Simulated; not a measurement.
Computed with an electronic-structure code.

Basis-set series for CH5B2FO. The species carries charge 0 and has multiplicity 1. The bonds changed during the relaxation, so this is another structure than the one it started from. All single points use the PBE0-D4/def2-TZVP geometry. It is one conformer, not always the lowest.

Cartesian coordinates in Å:
```
B -0.4859 -0.4684 -0.8269
C 0.6384 0.2743 -0.0503
B -0.2990 0.0667 1.1341
O 1.7382 0.8986 -0.2429
F -1.2570 0.1807 -1.7437
H -0.2610 -1.6464 -0.9601
H -1.2413 -0.5365 0.4019
H -0.7441 1.1110 1.5366
H -0.0625 -0.7959 1.9359
H 1.9742 0.9158 -1.1846
```

| functional | basis | functions | energy (Eh) | HOMO (eV) | LUMO (eV) |
| --- | --- | --- | --- | --- | --- |
| PBE0-D4 | def2-SVP | 95 | -265.37261 | -7.94 | -2.46 |
| PBE0-D4 | def2-QZVPP | 435 | -265.69571 | -8.04 | -2.59 |
| ωB97M-V | def2-SVP | 95 | -265.55619 | -10.27 | -0.18 |
| ωB97M-V | def2-QZVPP | 435 | -265.88845 | -10.39 | -0.38 |

(1) Give the rows for def2-TZVPP. (Estimate.)

Answers

(1) The calculation gave: 
```json
{"functional": "PBE0-D4", "basis": "def2-TZVPP", "functions": "225", "energy (Eh)": "-265.68114", "HOMO (eV)": "-8.02", "LUMO (eV)": "-2.56"}
{"functional": "ωB97M-V", "basis": "def2-TZVPP", "functions": "225", "energy (Eh)": "-265.87488", "HOMO (eV)": "-10.38", "LUMO (eV)": "-0.34"}
```

Wall-clock times of runs on this molecule (10 atoms): PBE0-D4/def2-SVP single point, 1.2 s; wB97M-V/def2-SVP single point, 4.9 s; PBE0-D4/def2-QZVPP single point, 8 s; wB97M-V/def2-TZVPP single point, 13 s; wB97M-V/def2-QZVPP single point, 21 s; PBE0-D4/def2-TZVP vibrational analysis, 2.3 min. They ran on 2 threads of Arm Neoverse V2. The hosts were shared, and the program was a development build.
